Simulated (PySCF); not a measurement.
Excitations are Tamm–Dancoff values on a coarser integration grid. The basis has no diffuse functions, so Rydberg states are missing or too high.

Z-matrix (Å, degrees):
```
N
B 1 1.6433
H 2 1.1883 1 123.00
B 1 1.6457 2 63.85 3 -99.26
H 4 1.1883 1 122.88 2 99.25
N 4 1.6434 5 122.99 2 66.28
B 6 1.6776 4 116.86 5 -135.22
H 7 1.1922 6 118.18 4 142.73
B 1 1.6777 2 116.86 3 -135.22
H 9 1.1922 1 118.17 2 142.73
B 6 1.6788 4 63.32 5 116.77
H 11 1.1922 6 118.14 4 -106.47
B 1 1.6789 2 63.32 3 116.77
H 13 1.1921 1 118.14 2 -106.46
B 1 1.6897 2 115.67 3 153.34
H 15 1.1926 1 117.06 2 -144.05
B 6 1.6897 4 115.67 5 153.34
H 17 1.1926 6 117.06 4 -144.05
B 15 1.7739 16 128.94 1 139.51
H 19 1.1961 15 122.81 16 6.33
B 17 1.7739 18 128.94 6 139.51
H 21 1.1961 17 122.81 18 6.34
```
Charge 0, spin multiplicity 1.

Predict the LUMO, T1 excitation (TDA) and HOMO–LUMO gap from PySCF 2.14.0 with PBE-D3(BJ)/def2-SVP // B3LYP-D3(BJ)/def2-SVP.


| Property | Result |
|---|---|
| LUMO | -1.97 eV |
| T1 excitation (TDA) | 4.75 eV |
| HOMO–LUMO gap | 4.92 eV |
